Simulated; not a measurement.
Cost and result for the atomization energy of C2H7ClO2Si2, SMILES `C=C[Si@@H](O)[Si@H](O)Cl` (14 atoms, 13 bonds).

```xyz
14

C    -1.9031    0.9971    0.8738
C    -1.5826   -0.2932    0.8087
Si    0.1032   -0.8980    0.3150
O     0.0823   -1.7389   -1.1227
Si    1.5826    0.8206   -0.2967
O     1.5018    0.9299   -1.9311
Cl    3.4714    0.2585    0.3284
H    -1.1918    1.7802    0.6252
H    -2.8887    1.3359    1.1808
H    -2.3491   -1.0213    1.0755
H     0.6302   -1.7871    1.3896
H    -0.1059   -2.6780   -1.1020
H     1.3733    2.1876    0.2311
H     1.2764    0.1068   -2.3756
```

Charge 0, multiplicity 1. All single points use the PBE0-D4/def2-TZVP geometry. It is one conformer, not always the lowest. Program: an electronic-structure code. All runs use 2 threads of an AMD EPYC 7R13 on a shared host and a share of an NVIDIA H100 80 GB. Times are those of one run each, without the atoms' runs, and a repeat can differ threefold. Electronic energies, without spin–orbit coupling; frozen cores. CCSD(T)/CBS adds CCSD(T) − MP2 in def2-TZVPP to the MP2 limit, and its time is that of the two runs behind it. T1 = 0.012. B3LYP takes the VWN-RPA correlation (the form of Gaussian; ORCA's B3LYP/G).

CCSD(T)/CBS is a level of theory with its own doubt, some kJ/mol a heavy atom from the limit and from the frozen cores, so smaller differences don't rank the functionals.

| level | functions | wall time | atomization (kcal/mol) | difference from CCSD(T)/CBS | per bond |
| --- | --- | --- | --- | --- | --- |
| B2PLYP/def2-TZVPP | 348 | 2.9 s | 1259.6 | -21.2 | -1.6 |
| B3LYP-D4/def2-TZVPP (with forces) | 348 | 3.2 s | 1272.0 | -8.8 | -0.7 |
| ωB97X-V/def2-TZVPP | 348 | 3.3 s | 1280.8 | 0.0 | 0.0 |
| PBE-D4/def2-TZVPP (with forces) | 348 | 3.3 s | 1295.4 | 14.6 | 1.1 |
| PBE0-D4/def2-TZVPP | 348 | 3.3 s | 1272.8 | -8.0 | -0.6 |
| ωB97M-V/def2-TZVPP (with forces) | 348 | 3.8 s | 1280.5 | -0.3 | 0.0 |
| MP2/def2-QZVPP | 648 | 3.9 s | 1292.1 | 11.3 | 0.9 |
| r2SCAN-D4/def2-TZVPP (with forces) | 348 | 3.9 s | 1280.3 | -0.5 | 0.0 |
| CCSD(T)/def2-TZVPP | 348 | 8 s | 1242.7 | -38.1 | -2.9 |
| CCSD(T)/CBS(def2) | – | 12 s | 1280.8 | 0.0 | 0.0 |

In def2-TZVPP, CCSD(T) changes the Hartree–Fock value by +312.2 kcal/mol (the triples alone add +20.2 kcal/mol) and MP2 changes it by +339.0 kcal/mol; breaking electron pairs costs correlation energy, which Hartree–Fock lacks. From PBE to PBE0 (25 % exact exchange), in def2-TZVPP and without D4, the atomization energy moves by −21.2 kcal/mol: exact exchange takes away binding that semilocal exchange gives to molecules. The D4 term adds +15.2 kcal/mol with B3LYP and +8.1 kcal/mol with PBE0; it sums over pairs of atoms, weighted by their polarisabilities, and B3LYP, whose exchange is more repulsive, gets the larger term.
